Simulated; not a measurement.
Consider the ligand exchange at the Al–C bond: `C=C[C](=C)[AlH2]` + `CCN` → `CC[NH][AlH2]` + `C=CC=C`.

Program: an electronic-structure code. Geometries: PBE0-D4/def2-TZVP. ΔE: electronic, gas phase. CCSD(T)/CBS is the MP2 limit (def2-TZVPP, def2-QZVPP) plus CCSD(T) − MP2 in def2-TZVPP, frozen cores. DFT in def2-TZVPP. One conformer a species, not always the lowest.

Is it downhill or uphill in electronic energy at CCSD(T)/CBS, and by how much? (Estimate.)

The program gave: Downhill: ΔE = -97.0 kJ/mol.

What do these levels give: r2SCAN-D4, PBE0-D4, ωB97M-V, CCSD(T)/def2-TZVPP, SCS-MP2/def2-QZVPP, HF/CBS(def2)? (Best estimate.)

The program gave: r2SCAN-D4 -100.7, PBE0-D4 -93.5, ωB97M-V -96.0, CCSD(T)/def2-TZVPP -97.4, SCS-MP2/def2-QZVPP -99.7, HF/CBS(def2) -102.1 kJ/mol.

Largest T1 diagnostic among the species: 0.012.

In def2-TZVPP, CCSD(T) changes the Hartree–Fock value by +4.0 kJ/mol (the triples alone add +1.3 kJ/mol) and MP2 changes it by +3.3 kJ/mol. The D4 term adds +3.1 kJ/mol with B3LYP and +1.6 kJ/mol with PBE0; it sums over pairs of atoms, weighted by their polarisabilities, and B3LYP, whose exchange is more repulsive, gets the larger term.

B3LYP here is the variant with VWN-RPA as its local correlation; programs differ in this.

Wall-clock times of runs on species here (10 to 12 atoms): PBE0-D4/def2-TZVPP single point (4 runs), 1.2 to 4.5 s each on 2 to 4 threads; PBE0-D4/def2-TZVP vibrational analysis (3 runs), 47 s to 3.7 min each on 2 threads. They ran on Arm Neoverse V1 or Intel Xeon Platinum 8375C (where recorded). Some hosts were shared, so the times are rough. The program was a development build.
